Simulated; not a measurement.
Values are calculated unless marked as measured or tabulated.
Question: All-electron atom: Ac54+ in [Ar] 3d10 4s2 4p5. Code: a radial shooting solver on a logarithmic mesh with Libxc functionals. Model: non-relativistic Kohn-Sham, LB94 model potential, spin-polarised, spherical densities, point nucleus; open shells are filled with parallel spins first (spin-orbit coupling, left out, can overturn this in heavy ions); relativity is left out, which matters for an element this heavy. Some entries of the table are withheld. Estimate them.

| orbital | occ. | eigenvalue (eV) | <1/r> (bohr^-1) |
|---|---|---|---|
| 1s up | 1 | -96939.64 | 88.48 |
| 1s down | 1 | -96939.59 | 88.48 |
| 2s up | 1 | -19135.03 | 20.99 |
| 2s down | 1 | -19134.40 | 20.98 |
| 2p up | 3 | -18605.68 | 21.04 |
| 2p down | 3 | -18604.56 | 21.03 |
| 3s up | 1 | -6837.030 | 8.391 |
| 3s down | 1 | -6836.835 | 8.388 |
| 3p up | 3 | -6586.630 | (1) |
| 3p down | 3 | -6586.219 | (2) |
| 3d up | 5 | (3) | 8.283 |
| 3d down | 5 | (4) | 8.282 |
| 4s up | 1 | -3390.535 | 4.281 |
| 4s down | 1 | -3388.065 | 4.286 |
| 4p up | 3 | -3277.736 | (5) |
| 4p down | 2 | -3275.524 | (6) |

Answer: 
(1) 3p up <1/r> (bohr^-1): 8.353
(2) 3p down <1/r> (bohr^-1): 8.351
(3) 3d up eigenvalue (eV): -6127.962
(4) 3d down eigenvalue (eV): -6127.523
(5) 4p up <1/r> (bohr^-1): 4.242
(6) 4p down <1/r> (bohr^-1): 4.248

Cost: the calculation behind this took 0.13 s (wall time) on one thread (processor not recorded).
